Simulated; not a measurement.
Values are calculated unless marked as measured or tabulated.
Problem. The table gives one normalised radial function P(r) = r R(r) of Ds93+ in [Ne] 3s2 3p5 (r in bohr). Level of theory: scalar-relativistic Kohn-Sham, PBE, spin-unpolarised, spherical densities, finite nucleus; Fermi nuclear charge, rms radius 6.05 fm (estimated from 0.836 A^(1/3) + 0.57 fm) (a radial shooting solver on a logarithmic mesh with Libxc functionals).

r	P
0.001142	2.1709
0.001611	2.4879
0.002272	2.7530
0.003205	2.8882
0.004521	2.7765
0.006377	2.2684
0.008995	1.2190
0.01279	-0.4607
0.01804	-2.4762
0.02545	-4.2587
0.0359	-4.9661
0.05063	-4.1241
0.07142	-2.3022
0.1007	-0.7660
0.1421	-0.1258
0.2005	-0.0078
0.2828	-0.0001
0.4021	0.0000
0.5672	0.0000

Which n and l does it have? It may be an empty orbital.

Solution. n = 2, l = 0: the number of nodes gives n - l - 1 = 1, the rise at small r (about r^(l+1), flatter next to the nucleus through relativity) gives l, and the extent must fit the shell. The curve is that of 2s. 2s: eigenvalue -46169 eV, 1 radial node at r = 0.0117 bohr, <r> = 0.0424 bohr, 90 % of the charge inside 0.0669 bohr.

The run behind this needed 0.07 s of wall time on one thread (processor not recorded).
